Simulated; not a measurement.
Species: Rn3.25+. Configuration: [Hg] 6p(up 2.5, down 0.25) (fractional occupations, a model configuration).

Method: scalar-relativistic Kohn-Sham, PBE, spin-polarised, spherical densities, finite nucleus; Fermi nuclear charge, rms radius 5.6915 fm; computed with a radial shooting solver on a logarithmic mesh with Libxc functionals.

Energy parts (eV):
| part | energy |
|---|---|
| total | -640687.29 |
| kinetic | 734142.47 |
| electron-nucleus | -1604140.89 |
| Hartree | 240695.63 |
| exchange-correlation | -11384.49 |

Orbitals (lengths in bohr, moments of r in powers of bohr; <r^-3> diverges for s and p1/2):
| orbital | occ. | eigenvalue (eV) | <1/r> | <r^-3> |
|---|---|---|---|---|
| 1s up | 1 | -98586.77 | 109.2 | - |
| 1s down | 1 | -98586.71 | 109.2 | - |
| 2s up | 1 | -17982.64 | 25.70 | - |
| 2s down | 1 | -17982.62 | 25.70 | - |
| 2p up | 3 | -15260.62 | 22.18 | 35840 |
| 2p down | 3 | -15260.58 | 22.18 | 35840 |
| 3s up | 1 | -4436.564 | 9.515 | - |
| 3s down | 1 | -4436.526 | 9.515 | - |
| 3p up | 3 | -3666.431 | 8.506 | 8469 |
| 3p down | 3 | -3666.388 | 8.506 | 8469 |
| 3d up | 5 | -2926.759 | 7.949 | 995.1 |
| 3d down | 5 | -2926.719 | 7.949 | 995.1 |
| 4s up | 1 | -1083.926 | 4.123 | - |
| 4s down | 1 | -1083.862 | 4.123 | - |
| 4p up | 3 | -831.6400 | 3.680 | 2141 |
| 4p down | 3 | -831.5724 | 3.680 | 2141 |
| 4d up | 5 | -553.9202 | 3.318 | 225.5 |
| 4d down | 5 | -553.8445 | 3.318 | 225.5 |
| 4f up | 7 | -251.2416 | 2.951 | 48.00 |
| 4f down | 7 | -251.1577 | 2.952 | 48.01 |
| 5s up | 1 | -235.8136 | 1.791 | - |
| 5s down | 1 | -235.6309 | 1.791 | - |
| 5p up | 3 | -162.1193 | 1.544 | 446.3 |
| 5p down | 3 | -161.9334 | 1.545 | 446.5 |
| 5d up | 5 | -80.4478 | 1.225 | 34.71 |
| 5d down | 5 | -80.0551 | 1.231 | 35.05 |
| 6s up | 1 | -54.3702 | 0.7301 | - |
| 6s down | 1 | -52.6019 | 0.7379 | - |
| 6p up | 2.5 | -37.9366 | 0.5957 | 67.12 |
| 6p down | 0.25 | -35.9392 | 0.5952 | 67.49 |

The highest occupied level is 6p down at -35.939 eV. Summed over all electrons, <r^2> = 46.83 bohr^2, which gives a Langevin (diamagnetic) susceptibility term of -37.1 x 10^-6 cm^3/mol. The electron density at the nucleus is 4.094e+06 e/bohr^3 (large components only).

Cost: the run behind this took 0.32 s of wall time on one thread (processor not recorded).
